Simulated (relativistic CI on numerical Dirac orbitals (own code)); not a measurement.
# Fr XXXIX: computed level list

Calculated at this level of theory: Dirac-Coulomb-Breit CI, separate exchange-only KLI orbitals for each configuration, model QED, unscaled Slater integrals (own radial code, finite nucleus).

Configurations in the expansion (outside the closed core [Ar] 3d10): 4s²4p⁶4d¹⁰4f³, 4s²4p⁶4d⁹4f⁴, 4s²4p⁶4d¹⁰4f²5s, 4s²4p⁵4d¹⁰4f⁴, 4s²4p⁶4d¹⁰4f²5p, 4s²4p⁶4d¹⁰4f5s², 4s²4p⁶4d¹⁰4f5s5p, 4s4p⁶4d¹⁰4f⁴, 4s²4p⁶4d¹⁰4f²5d, 4s²4p⁴4d¹⁰4f⁵, 4s²4p⁶4d⁹4f³5s, 4s²4p⁶4d¹⁰4f5p², 4s²4p⁶4d¹⁰4f5s5d, 4s²4p⁶4d⁹4f²5s², 4s²4p⁶4d¹⁰4f²5f, 4s²4p⁶4d⁹4f³5p, 4s²4p⁶4d¹⁰4f5p5d, 4s²4p⁶4d¹⁰4f²5g, 4p⁶4d¹⁰4f⁵, 4s²4p⁶4d¹⁰4f²6s, 4s²4p⁶4d¹⁰4f5d², 4s²4p⁶4d¹⁰4f²6p, 4s²4p⁵4d¹⁰4f²5s², 4s²4p⁵4d¹⁰4f³5s, 4s²4p⁶4d¹⁰4f²6d, 4s²4p⁶4d¹⁰4f²6g, 4s²4p⁶4d¹⁰4f²7s, 4s4p⁶4d¹⁰4f²5s², 4p⁶4d¹⁰4f⁴5s. Levels of other configurations are missing.

The lowest level is 4s²4p⁶4d¹⁰4f³ ⁴I°9/2, with 69 % of that term; Hund's rules for 4s²4p⁶4d¹⁰4f³ give ⁴I° with J = 9/2, in agreement.

```
No.  Configuration  Term     J   E (eV)    %  Landé g  Lifetime (s)        jj configuration (%)
  1  4s²4p⁶4d¹⁰4f³   ⁴I°   9/2    0.000   69    0.790                              4f5/2^3 (94)
  2  4s²4p⁶4d¹⁰4f³   ⁴F°   3/2    6.736   43    0.744                              4f5/2^3 (93)
  3  4s²4p⁶4d¹⁰4f³   ⁴I°  11/2    8.582   90    0.972      9.24e-05          4f5/2^2 4f7/2 (97)
  4  4s²4p⁶4d¹⁰4f³   ⁴G°   5/2   10.595   48    0.783      1.03e-02                4f5/2^3 (86)
  5  4s²4p⁶4d¹⁰4f³   ²G°   9/2   12.445   35    1.001      1.20e-04          4f5/2^2 4f7/2 (93)
  6  4s²4p⁶4d¹⁰4f³   ⁴I°  13/2   13.616   61    1.043      5.45e-04          4f5/2^2 4f7/2 (75)
  7  4s²4p⁶4d¹⁰4f³   ⁴F°   5/2   14.741   62    0.949      1.99e-04          4f5/2^2 4f7/2 (95)
  8  4s²4p⁶4d¹⁰4f³   ⁴S°   3/2   14.963   44    1.368      2.15e-04          4f5/2^2 4f7/2 (96)
  9  4s²4p⁶4d¹⁰4f³   ²G°   7/2   15.045   53    1.009      5.61e-04          4f5/2^2 4f7/2 (97)
 10  4s²4p⁶4d¹⁰4f³   ²K°  15/2   16.946   43    1.076      3.37e-03          4f5/2^2 4f7/2 (76)
 11  4s²4p⁶4d¹⁰4f³   ⁴G°   7/2   17.689   66    1.056      1.62e-04          4f5/2^2 4f7/2 (92)
 12  4s²4p⁶4d¹⁰4f³   ²H°  11/2   20.128   43    1.070      4.53e-04          4f5/2^2 4f7/2 (83)
 13  4s²4p⁶4d¹⁰4f³   ⁴D°   1/2   20.244   55    0.291      1.56e-04          4f5/2^2 4f7/2 (97)
 14  4s²4p⁶4d¹⁰4f³   ⁴D°   3/2   20.378   42    1.081      2.63e-04          4f5/2^2 4f7/2 (85)
 15  4s²4p⁶4d¹⁰4f³   ⁴D°   5/2   20.616   40    1.137      1.33e-04          4f5/2^2 4f7/2 (92)
 16  4s²4p⁶4d¹⁰4f³   ²K°  13/2   20.994   57    1.002      5.48e-05          4f5/2 4f7/2^2 (78)
 17  4s²4p⁶4d¹⁰4f³   ⁴F°   9/2   21.067   36    1.139      3.07e-04          4f5/2^2 4f7/2 (56)
 18  4s²4p⁶4d¹⁰4f³   ⁴G°   9/2   23.964   42    1.073      6.38e-05          4f5/2 4f7/2^2 (85)
 19  4s²4p⁶4d¹⁰4f³   ²L°  15/2   24.389   52    1.060      1.09e-04          4f5/2 4f7/2^2 (58)
 20  4s²4p⁶4d¹⁰4f³   ²G°   7/2   24.506   44    1.051      7.14e-05          4f5/2 4f7/2^2 (96)
 21  4s²4p⁶4d¹⁰4f³   ²H°  11/2   25.055   75    1.059      1.12e-04          4f5/2 4f7/2^2 (77)
 22  4s²4p⁶4d¹⁰4f³   ²D°   3/2   26.005   35    1.226      6.98e-05          4f5/2 4f7/2^2 (89)
 23  4s²4p⁶4d¹⁰4f³   ²D°   5/2   27.696   73    1.181      9.38e-05          4f5/2 4f7/2^2 (95)
 24  4s²4p⁶4d¹⁰4f³   ²H°   9/2   28.739   56    1.039      8.14e-05          4f5/2 4f7/2^2 (78)
 25  4s²4p⁶4d¹⁰4f³   ⁴G°  11/2   29.137   49    1.117      1.20e-04          4f5/2 4f7/2^2 (91)
 26  4s²4p⁶4d¹⁰4f³   ⁴D°   7/2   29.550   80    1.351      1.70e-04          4f5/2 4f7/2^2 (56)
 27  4s²4p⁶4d¹⁰4f³   ²P°   1/2   29.600   55    0.361      1.15e-04          4f5/2 4f7/2^2 (97)
 28  4s²4p⁶4d¹⁰4f³   ²I°  13/2   30.394   90    1.058      1.64e-04          4f5/2 4f7/2^2 (97)
 29  4s²4p⁶4d¹⁰4f³   ²L°  17/2   31.158  100    1.054      1.82e-04         4f5/2 4f7/2^2 (100)
 30  4s²4p⁶4d¹⁰4f³   ²D°   3/2   31.383   47    1.010      5.01e-05          4f5/2 4f7/2^2 (92)
 31  4s²4p⁶4d¹⁰4f³   ²F°   5/2   32.971   51    1.004      3.64e-05          4f5/2 4f7/2^2 (96)
 32  4s²4p⁶4d¹⁰4f³   ²K°  15/2   33.907   56    1.056      4.86e-05                4f7/2^3 (78)
 33  4s²4p⁶4d¹⁰4f³   ²G°   9/2   34.514   61    1.122      5.47e-05                4f7/2^3 (75)
 34  4s²4p⁶4d¹⁰4f³   ²F°   7/2   37.921   51    1.033      1.08e-04          4f5/2^2 4f7/2 (50)
 35  4s²4p⁶4d¹⁰4f³   ²F°   7/2   38.384   50    1.070      8.63e-05          4f5/2 4f7/2^2 (84)
 36  4s²4p⁶4d¹⁰4f³   ²D°   3/2   38.671   48    1.075      4.22e-05                4f7/2^3 (94)
 37  4s²4p⁶4d¹⁰4f³   ²H°  11/2   38.884   56    1.098      4.41e-05                4f7/2^3 (87)
 38  4s²4p⁶4d¹⁰4f³   ²G°   9/2   39.042   75    1.073      8.07e-05          4f5/2 4f7/2^2 (71)
 39  4s²4p⁶4d¹⁰4f³   ²D°   5/2   41.575   60    1.125      4.39e-05                4f7/2^3 (70)
 40  4s²4p⁶4d¹⁰4f³   ²F°   7/2   52.391   74    1.108      2.43e-05                4f7/2^3 (72)
 41  4s²4p⁶4d¹⁰4f³   ²F°   5/2   52.432   95    0.871      4.34e-05          4f5/2 4f7/2^2 (72)
 42   4s²4p⁶4d⁹4f⁴    ⁶I   9/2  267.637   21    0.939      9.29e-10        4d5/2^5 4f5/2^4 (83)
 43   4s²4p⁶4d⁹4f⁴    ⁶H   7/2  268.622   26    0.787      5.13e-10        4d5/2^5 4f5/2^4 (77)
 44   4s²4p⁶4d⁹4f⁴    ⁶H   5/2  270.911   37    0.636      1.03e-09        4d5/2^5 4f5/2^4 (70)
 45   4s²4p⁶4d⁹4f⁴    ⁶I  11/2  271.140   21    0.960      9.88e-10        4d5/2^5 4f5/2^4 (62)
 46   4s²4p⁶4d⁹4f⁴    ⁶G   3/2  272.030   64    0.240      1.67e-09        4d5/2^5 4f5/2^4 (71)
 47   4s²4p⁶4d⁹4f⁴    ⁴P   1/2  273.809   33    1.685      7.28e-10        4d5/2^5 4f5/2^4 (85)
 48   4s²4p⁶4d⁹4f⁴    ⁴D   3/2  274.504   21    1.253      1.43e-09        4d5/2^5 4f5/2^4 (79)
 49   4s²4p⁶4d⁹4f⁴    ⁶H  11/2  274.880   28    1.073      6.33e-10  4d5/2^5 4f5/2^3 4f7/2 (61)
 50   4s²4p⁶4d⁹4f⁴    ⁶K  13/2  274.924   23    0.996      1.84e-09  4d5/2^5 4f5/2^3 4f7/2 (46)
 51   4s²4p⁶4d⁹4f⁴    ⁴D   5/2  275.678   19    1.281      7.76e-10        4d5/2^5 4f5/2^4 (78)
 52   4s²4p⁶4d⁹4f⁴    ⁴F   9/2  276.205   18    1.162      7.90e-10  4d5/2^5 4f5/2^3 4f7/2 (68)
 53   4s²4p⁶4d⁹4f⁴    ⁴I   9/2  277.026   28    0.932      4.85e-10  4d5/2^5 4f5/2^3 4f7/2 (67)
 54   4s²4p⁶4d⁹4f⁴    ⁶I  13/2  277.126   27    1.052      2.12e-09        4d5/2^5 4f5/2^4 (37)
 55   4s²4p⁶4d⁹4f⁴    ⁶P   3/2  277.809   36    1.883      1.99e-09  4d5/2^5 4f5/2^3 4f7/2 (85)
 56   4s²4p⁶4d⁹4f⁴    ⁶F   7/2  277.837   27    1.264      7.26e-10  4d5/2^5 4f5/2^3 4f7/2 (77)
 57   4s²4p⁶4d⁹4f⁴    ⁶F   5/2  278.182   37    1.316      7.71e-10  4d5/2^5 4f5/2^3 4f7/2 (82)
 58   4s²4p⁶4d⁹4f⁴    ⁶K  15/2  278.650   29    1.114      2.43e-09  4d5/2^5 4f5/2^3 4f7/2 (67)
 59   4s²4p⁶4d⁹4f⁴    ⁴H   9/2  278.914   18    1.084      6.23e-10  4d5/2^5 4f5/2^3 4f7/2 (51)
 60   4s²4p⁶4d⁹4f⁴    ⁶G   7/2  279.129   26    0.888      1.17e-10  4d5/2^5 4f5/2^3 4f7/2 (83)
 61   4s²4p⁶4d⁹4f⁴    ⁶G   5/2  279.540   37    0.757      3.97e-10  4d5/2^5 4f5/2^3 4f7/2 (80)
 62   4s²4p⁶4d⁹4f⁴    ⁶H  13/2  279.921   26    1.111      1.31e-09  4d5/2^5 4f5/2^3 4f7/2 (72)
 63   4s²4p⁶4d⁹4f⁴    ⁴K  11/2  280.797   36    0.941      4.30e-10  4d5/2^5 4f5/2^3 4f7/2 (85)
 64   4s²4p⁶4d⁹4f⁴    ⁴H   7/2  281.023   25    1.009      2.99e-10  4d5/2^5 4f5/2^3 4f7/2 (71)
 65   4s²4p⁶4d⁹4f⁴    ⁶K  17/2  281.056   22    1.116      1.13e-09  4d5/2^5 4f5/2^3 4f7/2 (70)
 66   4s²4p⁶4d⁹4f⁴    ⁴H   7/2  281.272   21    1.001      1.41e-09  4d5/2^5 4f5/2^3 4f7/2 (48)
 67   4s²4p⁶4d⁹4f⁴    ⁶H  15/2  281.795   24    1.151      3.70e-09  4d5/2^5 4f5/2^3 4f7/2 (62)
 68   4s²4p⁶4d⁹4f⁴    ⁶F   1/2  282.008   35    0.713      1.60e-10  4d5/2^5 4f5/2^3 4f7/2 (87)
 69   4s²4p⁶4d⁹4f⁴    ⁴D   5/2  282.069   28    1.284      5.83e-10  4d5/2^5 4f5/2^3 4f7/2 (76)
 70   4s²4p⁶4d⁹4f⁴    ⁶D   7/2  282.098   31    1.390      6.69e-10  4d5/2^5 4f5/2^3 4f7/2 (82)
```

Energies count from the lowest computed level; ° marks odd parity; lifetimes are radiative, by E1, M1, E2, M2 decay to levels of this space only; some are left blank where a channel outside the calculation adds to the decay or the decay crosses a small, uncertain gap. Filled j subshells are mostly left out of the jj labels.

The mean weight of the leading LS term, summed over parents, in these 70 levels is 46 %, and that of the leading jj configuration (from the same eigenvectors) 79 %, so jj coupling describes them better and the LS labels are nominal.

At this charge energies of transitions that change n are usually good to better than 1 %, and those within a shell (Δn = 0) to a few per cent. Terms inside the open d or f shell come out 10 to 20 % too wide with unscaled integrals.

LS names give the leading component of a level, which can be under half, so a name can repeat, a term be missing and a line seem to break the LS rules.

Timing: the run behind this took 15 s on one thread (processor not recorded).
